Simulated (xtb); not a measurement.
H₃BF₃N, charge -1, quartet, at the geometry of the source list (a state made from the parent by changing its charge; the spin is typed, not shown lowest); xtb with GFN2-xTB.

xtb was given this input:
```
$ xtb mol.xyz --gfn 2 --chrg -1 --uhf 3 --json

# file mol.xyz
8

B     -0.10450000     0.52980000     0.66980000
F      1.15300000     0.88640000     1.00610000
F     -0.73210000    -0.22820000     1.59350000
F     -0.85430000     1.53830000     0.17730000
N      0.10540000    -0.53430000    -0.67550000
H     -0.51130000    -0.22850000    -1.42320000
H     -0.13300000    -1.47620000    -0.37730000
H      1.07680000    -0.48730000    -0.97070000
```

What the program printed (banner, timings and long lists left out):

```
   ID    Z sym.   atoms
    1    5 B      1
    2    9 F      2-4
    3    7 N      5
    4    1 H      6-8

           -------------------------------------------------
          |                Calculation Setup                |
           -------------------------------------------------

           -------------------------------------------------
          |                 G F N 2 - x T B                 |
           -------------------------------------------------

          ...................................................
          :                      SETUP                      :
          :.................................................:
          :  # basis functions                  23          :
          :  # atomic orbitals                  23          :
          :  # shells                           13          :
          :  # electrons                        33          :
          :  max. iterations                   250          :
          :  Hamiltonian                  GFN2-xTB          :
          :  restarted?                      false          :
          :  GBSA solvation                  false          :
          :  PC potential                    false          :
          :  electronic temp.          300.0000000     K    :
          :  accuracy                    1.0000000          :
          :  -> integral cutoff          0.2500000E+02      :
          :  -> integral neglect         0.1000000E-07      :
          :  -> SCF convergence          0.1000000E-05 Eh   :
          :  -> wf. convergence          0.1000000E-03 e    :
          :  Broyden damping             0.4000000          :
          :  net charge                         -1          :
          :  unpaired electrons                  3          :
          ...................................................

 iter      E             dE          RMSdq      gap      omega  full diag
   1    -19.3751769 -0.193752E+02  0.835E+00    0.65       0.0  T
   2    -19.4966307 -0.121454E+00  0.446E+00    1.41       1.0  T
   3    -19.5137774 -0.171467E-01  0.268E+00    2.12       1.0  T
   4    -19.5233963 -0.961887E-02  0.577E-01    2.03       1.0  T
   5    -19.5248325 -0.143616E-02  0.312E-01    1.56       1.0  T
   6    -19.5252787 -0.446243E-03  0.204E-01    1.81       1.0  T
   7    -19.5255641 -0.285389E-03  0.322E-02    1.72       1.1  T
   8    -19.5255723 -0.817529E-05  0.449E-03    1.71       7.9  T
   9    -19.5255723 -0.907010E-07  0.190E-03    1.71      18.6  T
  10    -19.5255723  0.419337E-09  0.178E-03    1.71      19.9  T
  11    -19.5255724 -0.263211E-07  0.382E-04    1.71      92.6  T
  12    -19.5255724 -0.104822E-08  0.169E-04    1.71     208.6  T

   *** convergence criteria satisfied after 12 iterations ***

         :::::::::::::::::::::::::::::::::::::::::::::::::::::
         ::                     SUMMARY                     ::
         :::::::::::::::::::::::::::::::::::::::::::::::::::::
         :: total energy             -19.434604137105 Eh    ::
         :: gradient norm              0.632831576377 Eh/a0 ::
         :: HOMO-LUMO gap              1.709276888242 eV    ::
         ::.................................................::
         :: SCC energy               -19.525571816461 Eh    ::
         :: -> isotropic ES            0.209110903534 Eh    ::
         :: -> anisotropic ES         -0.015432946914 Eh    ::
         :: -> anisotropic XC         -0.001797012315 Eh    ::
         :: -> dispersion             -0.003436223939 Eh    ::
         :: repulsion energy           0.090967679355 Eh    ::
         :: add. restraining           0.000000000000 Eh    ::
         :: total charge              -0.999999999958 e     ::
         :::::::::::::::::::::::::::::::::::::::::::::::::::::

           -------------------------------------------------
          |                Property Printout                |
           -------------------------------------------------

[...]
       ...           ...                  ...                  ...
         6        2.0000           -0.3240246              -8.8172
         7        2.0000           -0.3240186              -8.8170
         8        2.0000           -0.3058314              -8.3221
         9        2.0000           -0.2960241              -8.0552
        10        2.0000           -0.2960219              -8.0552
        11        2.0000           -0.2671882              -7.2706
        12        2.0000           -0.2671844              -7.2705
        13        2.0000           -0.2621485              -7.1334
        14        2.0000           -0.2605604              -7.0902
        15        2.0000           -0.2605588              -7.0902
        16        1.0000           -0.2378265              -6.4716
        17        1.0000            0.2072697               5.6401
        18        1.0000            0.3252300               8.8500 (HOMO)
        19                          0.3880447              10.5592 (LUMO)
        20                          0.3881005              10.5608
        21                          0.6514155              17.7259
        22                          0.7073012              19.2466
        23                          0.7074407              19.2504
      -------------------------------------------------------------
                  HL-Gap            0.0628148 Eh            1.7093 eV
             Fermi-level            0.0537777 Eh            1.4634 eV

     #   Z          covCN         q      C6AA      α(0)
     1   5 B        2.927     0.399    15.637     6.598
     2   9 F        0.722    -0.370    13.157     4.283
     3   9 F        0.722    -0.370    13.157     4.283
     4   9 F        0.722    -0.370    13.157     4.283
     5   7 N        3.342    -0.271    26.989     7.716
     6   1 H        0.860    -0.006     3.189     2.797
     7   1 H        0.860    -0.006     3.189     2.798
     8   1 H        0.860    -0.006     3.190     2.798

 Mol. C6AA /au·bohr⁶  :        631.688474
 Mol. C8AA /au·bohr⁸  :      12507.783250
 Mol. α(0) /au        :         35.557043

Wiberg/Mayer (AO) data.
largest (>0.10) Wiberg bond orders for each atom

 ---------------------------------------------------------------------------
     #   Z sym  total        # sym  WBO       # sym  WBO       # sym  WBO
 ---------------------------------------------------------------------------
     1   5 B    2.449 --     2 F    0.753     3 F    0.753     4 F    0.753
                             5 N    0.178
     2   9 F    1.005 --     1 B    0.753
     3   9 F    1.005 --     1 B    0.753
     4   9 F    1.005 --     1 B    0.753
     5   7 N    2.869 --     6 H    0.797     7 H    0.797     8 H    0.797
                             1 B    0.178
     6   1 H    0.962 --     5 N    0.797
     7   1 H    0.962 --     5 N    0.797
     8   1 H    0.962 --     5 N    0.797
 ---------------------------------------------------------------------------

Topologies differ in total number of bonds
Writing topology from bond orders to xtbtopo.mol

molecular dipole:
                 x           y           z       tot (Debye)
 q only:        0.165      -0.837      -1.058
   full:        0.138      -0.699      -0.884       2.886
molecular quadrupole (traceless):
                xx          xy          yy          xz          yz          zz
 q only:        0.928       0.219      -0.134       0.276      -1.397      -0.794
  q+dip:        0.768       0.181      -0.111       0.229      -1.157      -0.657
   full:        0.595       0.140      -0.086       0.177      -0.896      -0.509

           -------------------------------------------------
          | TOTAL ENERGY              -19.434604137105 Eh   |
          | GRADIENT NORM               0.632831576377 Eh/α |
          | HOMO-LUMO GAP               1.709276888242 eV   |
           -------------------------------------------------

normal termination of xtb
```
